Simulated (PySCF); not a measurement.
Isomers of C8H18Si, from PySCF 2.14.0, PBE0-D3(BJ)/def2-SVP geometry optimisation, gas phase. One conformer each, no zero-point energy, no frequencies.

Task: Which isomer lies lowest at this level?
A. SiEt3(vinyl) (`C=C[Si](CC)(CC)CC`): A = 1159, B = 1031, C = 921.3 MHz, dipole 0.17 D
B. `[CH3:1][CH2:2][C@@H:3]([CH3:4])[C@H:5]1[CH2:6][CH2:7][C@H:8]1[SiH3:9]` with C1–C2–C3–C4 61°, C2–C3–C5–C6 58°, C3–C5–C6–C7 144°, C5–C6–C7–C8 -19°, C6–C7–C8–Si9 -100°, C3–C5–C8–C7 -144°: A = 2007, B = 832.1, C = 700.6 MHz, dipole 1.01 D
C. `[CH3:1][CH2:2][CH2:3][C@H:4]1[CH2:5][CH2:6][CH2:7][CH2:8][SiH2:9]1` with C1–C2–C3–C4 -177°, C2–C3–C4–C5 175°, C3–C4–C5–C6 -178°, C4–C5–C6–C7 -67°, C5–C6–C7–C8 65°, C6–C7–C8–Si9 -54°: A = 2771, B = 703.8, C = 593.6 MHz, dipole 0.77 D

Result: C. That is `CCC[C@H]1CCCC[SiH2]1`, 13.0 kcal/mol below the next.

```
                         SMILES                                                          mapped SMILES      E (Eh)  relative (kcal/mol)  relative (kJ/mol)  dipole (D)
           CCC[C@H]1CCCC[SiH2]1     [CH3:1][CH2:2][CH2:3][C@H:4]1[CH2:5][CH2:6][CH2:7][CH2:8][SiH2:9]1  -604.40127                  0.0                0.0        0.77
              C=C[Si](CC)(CC)CC                                                                      –  -604.38059                 13.0               54.3        0.17
CC[C@@H](C)[C@H]1CC[C@H]1[SiH3]  [CH3:1][CH2:2][C@@H:3]([CH3:4])[C@H:5]1[CH2:6][CH2:7][C@H:8]1[SiH3:9]  -604.35698                 27.8              116.3        1.01
```

As drawn, the highest has a four-membered ring, which the lowest lacks.

Time and hardware: 3 timed runs behind this (PBE0-D3(BJ)/def2-SVP geometry optimisation; inputs of 27 atoms) took 5.5 to 14 min of wall time each, on one thread of Intel Xeon at 2.5 GHz (where recorded). Some hosts were shared with other jobs.
